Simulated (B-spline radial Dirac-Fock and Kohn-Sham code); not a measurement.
Photoemission from Mc at 12000 eV, detector at θ = 54.7°, φ = 180°

System: the free moscovium atom, [Rn] 5f14 6d10 7s2 7p3 (predicted ground configuration). These are calculated numbers from a B-spline atomic structure program; the model is Dirac-Hartree-Slater photoionisation with a Latter tail; cross sections with all multipoles, angular parameters from the dipole term and its interference with E2. Thresholds are orbital energies of the model. For linearly polarised light dσ/dΩ = σ/(4π) [1 + β P₂(cos θ) + (δ + γ cos²θ) sin θ cos φ], with θ from the polarisation vector and φ the angle between the beam and the projection of the electron momentum on the plane normal to the polarisation. The dipole factor is 1 + βP₂ and the non-dipole term is the rest of the bracket. Open shells are filled statistically over j.

The run's input, task.json:

```json
{"items": [{
  "Z": 115,
  "q": 0,
  "cfg": [[1, 0, 2], [2, 0, 2], [2, 1, 6], [3, 0, 2], [3, 1, 6], [3, 2, 10], [4, 0, 2], [4, 1, 6], [4, 2, 10], [4, 3, 14], [5, 0, 2], [5, 1, 6], [5, 2, 10], [5, 3, 14], [6, 0, 2], [6, 1, 6], [6, 2, 10], [7, 0, 2], [7, 1, 3]],
  "A": 290,
  "rrms": 6.1036,
  "do": "xps",
  "hv": [52.1, 52.8, 53.9, 72.1, 72.5, 81.7, 83.9, 84.1, 150, 168.0, 351.0, 514.0, 635.0, 690.0, 742.0, 800, 1000, 1486.9, 2090.0, 2320.0, 3280.0, 4000, 4940.0, 5414.7, 6520.0, 8940.0, 9251.7, 9310.0, 12000, 12200.0]
}]}
```

Run with: `python xray2_run.py task.json out`

```csv
subshell,threshold (eV),σ (kb),β,γ,δ,dipole factor,non-dipole term,dσ/dΩ (kb/sr)
3s,11549.1,3.94,0.89,2.61,0.033,1.001,-0.738,0.0822
3p1/2,11071.5,5.35,0.84,1.29,0.245,1.001,-0.552,0.191
3p3/2,7965.3,17.5,1.25,-0.02,0.018,1.001,-0.009,1.38
3d3/2,7171.8,19.4,1.12,0.00,0.139,1.001,-0.113,1.37
3d5/2,6658.8,23.4,1.26,0.38,0.114,1.001,-0.197,1.50
4s,3365.6,1.53,1.20,0.98,-0.020,1.001,-0.249,0.0912
4p1/2,3121.7,2.03,1.64,0.14,-0.044,1.001,-0.002,0.162
4p3/2,2224.9,5.03,1.57,-0.01,0.028,1.001,-0.019,0.393
4d3/2,1834.8,4.37,1.41,0.60,0.133,1.001,-0.274,0.253
4d5/2,1693.8,5.33,1.35,0.91,0.111,1.001,-0.338,0.281
4f5/2,1181.7,1.34,0.98,1.61,0.338,1.001,-0.714,0.0307
4f7/2,1139.6,1.55,0.92,1.66,0.349,1.001,-0.738,0.0325
5s,908.3,0.502,1.25,0.70,-0.024,1.001,-0.172,0.0331
5p1/2,795.6,0.643,1.70,0.06,-0.038,1.001,+0.013,0.0519
5p3/2,532.3,1.46,1.63,0.04,0.032,1.001,-0.037,0.112
5d3/2,364.8,1.11,1.46,0.72,0.127,1.001,-0.301,0.0619
5d5/2,328.0,1.34,1.35,1.00,0.108,1.001,-0.362,0.0682
5f5/2,127.5,0.296,0.97,1.63,0.327,1.001,-0.710,0.00685
5f7/2,119.1,0.339,0.90,1.68,0.339,1.001,-0.735,0.00718
6s,183.9,0.134,1.27,0.64,-0.025,1.001,-0.153,0.00904
6p1/2,140.8,0.157,1.71,0.06,-0.036,1.002,+0.014,0.0127
6p3/2,80.82,0.313,1.64,0.06,0.032,1.001,-0.042,0.0239
6d3/2,29.34,0.167,1.47,0.75,0.125,1.001,-0.307,0.00922
6d5/2,23.94,0.189,1.35,1.02,0.107,1.001,-0.366,0.00957
7s,21.17,0.0216,1.27,0.62,-0.025,1.001,-0.149,0.00147
7p1/2,10.99,0.00943,1.72,0.05,-0.036,1.002,+0.014,0.000762
7p3/2,5.09,0.0114,1.64,0.06,0.033,1.001,-0.043,0.000867
```
